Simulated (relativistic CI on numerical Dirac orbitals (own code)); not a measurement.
## Mc80+: computed level list

Calculated at this level of theory: Dirac-Coulomb-Breit CI, separate exchange-only KLI orbitals for each configuration, model QED, unscaled Slater integrals (own radial code, finite nucleus).

CI space (outside the closed core [Ar] 3d10): 4s2 4p5, 4s2 4p4 4d, 4s 4p6, 4s2 4p4 4f, 4s 4p5 4d, 4s 4p5 4f, 4s2 4p3 4d 4f, 4s 4p4 4d2, 4p6 4d, 4p6 4f, 4p5 4d2, 4p4 4d3, 4p4 4d2 4f. Double excitations out of closed p, d and f shells are left out; levels of such configurations are missing from the list, as are those of other unlisted configurations, and high levels can miss mixing partners.

The lowest level is 4s2 4p5 2P°_3/2, with 100 % of that term; Hund's rules for 4s2 4p5 give 2P° with J = 3/2, in agreement.

| No. | Configuration | Term | J | E (10³ cm⁻¹) | % | Landé g | Lifetime (s) |
| --- | --- | --- | --- | --- | --- | --- | --- |
| 1 | 4s2 4p5 | 2P° | 3/2 | 0.0 | 100 | 1.318 |  |
| 2 | 4p4(1D) 4d | 2D | 3/2 | 2446.0 | 33 | 1.178 | 6.54e-11 |
| 3 | 4p4(3P) 4d | 4D | 5/2 | 2502.9 | 32 | 1.141 | 2.14e-11 |
| 4 | 4p4(3P) 4d | 4P | 1/2 | 2506.2 | 53 | 1.789 | 6.40e-12 |
| 5 | 4p4(3P) 4d | 2F | 7/2 | 2516.2 | 38 | 1.092 | 7.00e-03 |
| 6 | 4p4(1S) 4d | 2D | 3/2 | 2659.1 | 67 | 0.814 | 3.98e-11 |
| 7 | 4p4(1D) 4d | 2F | 7/2 | 3986.5 | 49 | 1.240 | 2.76e-08 |
| 8 | 4p4(3P) 4d | 4F | 9/2 | 4001.1 | 67 | 1.245 | 2.85e-08 |
| 9 | 4p4(3P) 4d | 2P | 1/2 | 4076.6 | 63 | 1.082 | 7.88e-13 |
| 10 | 4p4(1S) 4d | 2D | 5/2 | 4201.9 | 56 | 1.200 | 5.76e-11 |
| 11 | 4p4(3P) 4d | 2P | 3/2 | 4294.2 | 45 | 1.204 | 2.30e-13 |
| 12 | 4p4(3P) 4d | 2D | 5/2 | 4349.1 | 64 | 1.197 | 1.65e-13 |
| 13 | 4p4(1D) 4f | 2F° | 5/2 | 6896.0 | 44 | 0.985 | 4.79e-13 |
| 14 | 4p4(3P) 4f | 4D° | 3/2 | 6926.7 | 40 | 0.887 | 4.75e-13 |
| 15 | 4p4(1D) 4f | 2G° | 7/2 | 6950.5 | 31 | 1.060 | 4.59e-13 |
| 16 | 4p4(3P) 4f | 4D° | 1/2 | 6950.7 | 66 | 0.211 | 4.86e-13 |
| 17 | 4p4(3P) 4f | 2G° | 9/2 | 6957.4 | 39 | 1.057 | 4.38e-13 |
| 18 | 4p4(1S) 4f | 2F° | 5/2 | 7110.2 | 62 | 0.878 | 4.47e-13 |
| 19 | 4p4(1D) 4f | 2G° | 9/2 | 7414.5 | 49 | 1.186 | 9.21e-13 |
| 20 | 4p4(3P) 4f | 4G° | 11/2 | 7425.0 | 67 | 1.199 | 8.90e-13 |
| 21 | 4p4(3P) 4f | 2D° | 3/2 | 7479.1 | 52 | 0.998 | 1.04e-12 |
| 22 | 4p4(3P) 4f | 2F° | 7/2 | 7506.8 | 62 | 1.140 | 1.09e-12 |
| 23 | 4p4(1D) 4f | 2D° | 5/2 | 7544.5 | 48 | 1.103 | 1.09e-12 |
| 24 | 4p4(1S) 4f | 2F° | 7/2 | 7618.3 | 61 | 1.136 | 9.26e-13 |
| 25 | 4s2 4p5 | 2P° | 1/2 | 8882.0 | 100 | 0.640 | 1.18e-11 |
| 26 | 4s2 4p3 4d 4f | 2H | 9/2 | 9318.9 | 28 | 0.899 |  |
| 27 | 4p3(2P°) 4d<3D°> 4f | 4H | 7/2 | 9346.0 | 34 | 0.852 |  |
| 28 | 4p3(2P°) 4d<3P°> 4f | 4G | 5/2 | 9418.7 | 51 | 0.607 |  |
| 29 | 4p3(2P°) 4d<3D°> 4f | 4D | 1/2 | 9424.1 | 43 | 0.379 |  |
| 30 | 4s2 4p3 4d 4f | 2D | 3/2 | 9430.7 | 25 | 0.939 |  |

Energies count from the lowest computed level; ° marks odd parity; lifetimes are radiative, by E1, M1, E2, M2, E3 decay to levels of this space only; some are left blank where a channel outside the calculation adds to the decay or the decay crosses a small, uncertain gap. Percentages are summed over parent terms; the parents shown are those of the largest component, closed shells are left out there, and <> holds an intermediate term.

The mean weight of the leading LS term, summed over parents, in these 30 levels is 52 %, and that of the leading jj configuration (from the same eigenvectors) 100 %, so jj coupling describes them better and the LS labels are nominal.

At this charge energies of transitions that change n are usually good to better than 1 %, and those within a shell (Δn = 0) to a few per cent.

LS names give the leading component of a level, which can be under half, so a name can repeat, a term be missing and a line seem to break the LS rules.

Time and hardware: the calculation behind this took 1.3 s (wall time) on one thread of Arm Neoverse V2. The host was shared with other jobs.
